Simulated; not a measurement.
Mo(CH)F3 (CHF₃Mo). Total charge 0; triplet. Geometry PBE-D4/def2-SVP, that of the neutral singlet; atoms count from 1.

```xyz
6

Mo   -0.310    0.276    0.330
C     0.695   -0.620   -0.745
H     1.338   -1.196   -1.428
F     0.011   -0.486    1.995
F    -2.030   -0.001   -0.317
F     0.295    2.026    0.165
```

In the def2 sets Mo takes a core potential; there is no spin–orbit coupling. At PBE0-D4/def2-TZVP a singlet of charge 0 lies 2.78 eV below the triplet at the same geometry.

Problem. Estimate the Mulliken populations from the PBE0/def2-TZVP orbitals of the program.

Solution. 
| atom | charge (e) | spin (α − β) | d electrons |
| --- | --- | --- | --- |
| Mo1 | 1.49 | 1.05 | 3.85 |
| C2 | -0.31 | 0.80 | – |
| H3 | 0.20 | -0.03 | – |
| F4 | -0.46 | 0.09 | – |
| F5 | -0.46 | 0.04 | – |
| F6 | -0.46 | 0.04 | – |
Mulliken values depend strongly on the basis.

Problem. Where does the spin sit?

Solution. Summed by element: Mo 1.05, C 0.80, H -0.03, F 0.17, of 2 unpaired in all. Largest on single atoms: Mo1 1.05, C2 0.80, F4 0.09.

Problem. And the Mayer bond orders between heavy atoms (over 0.3)?

Solution. Mo1–C2 2.08 (1.72 Å); Mo1–F4 0.92 (1.86 Å); Mo1–F5 0.90 (1.86 Å); Mo1–F6 0.90 (1.86 Å).
